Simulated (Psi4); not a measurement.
Intended: Cl$_{3}$Hf (SMILES [Cl][Hf]([Cl])[Cl]), doublet, at a GFN2-xTB geometry (such geometries of metal compounds can be far from the true shape) (the multiplicity is a formal guess) (core potentials on Hf), B3LYP/def2-SVP in Psi4.

Input for Psi4:
```
memory 2 GB

molecule {
0 2
Hf
Cl 1 2.212803
Cl 1 2.212803 2 119.840526
Cl 1 2.212803 2 119.840526 3 -172.053171
}

set basis def2-svp
set reference uks

energy('b3yp')
print_variables()
```

Output, abridged:

```
Traceback (most recent call last):
  File "psi4", line 375, in <module>
  File "<string>", line 25, in <module>
  File "site-packages/psi4/driver/driver.py", line 461, in energy
  File "site-packages/psi4/driver/task_planner.py", line 255, in task_planner
  File "site-packages/psi4/driver/driver_util.py", line 222, in negotiate_derivative_type
  File "site-packages/psi4/driver/driver_util.py", line 358, in highest_analytic_derivative_available

psi4.driver.p4util.exceptions.MissingMethodError: Method=b3yp is not available for any derivative level. Did you mean? xlyp b3lyp o3lyp x3lyp b1lyp b3lyps b3lyp5 blyp bop

Printing out the relevant lines from the Psithon --> Python processed input file:
    Cl 1 2.212803 2 119.840526 3 -172.053171
    """)
    core.IO.set_default_namespace("")
    core.set_global_option("BASIS", "def2-svp")
    core.set_global_option("REFERENCE", "uks")
--> energy('b3yp')
    print_variables()

!----------------------------------------------------------------------------------!
!                                                                                  !
!  Method=b3yp is not available for any derivative level. Did you mean? xlyp b3lyp !
!     o3lyp x3lyp b1lyp b3lyps b3lyp5 blyp bop                                     !
!                                                                                  !
!----------------------------------------------------------------------------------!
```

Q: What went wrong, and how is it mended?

A: The functional is misspelt as b3yp. The program stops before any SCF cycle: `psi4.driver.p4util.exceptions.MissingMethodError: Method=b3yp is not available for any derivative level. Did you mean? xlyp b3lyp o3lyp x3lyp b1lyp b3lyps b3lyp5 blyp bop`. Mend: type b3lyp.
```diff
-energy('b3yp')
+energy('b3lyp')
 print_variables()
```
The mended run converges to -1428.42985 Eh.
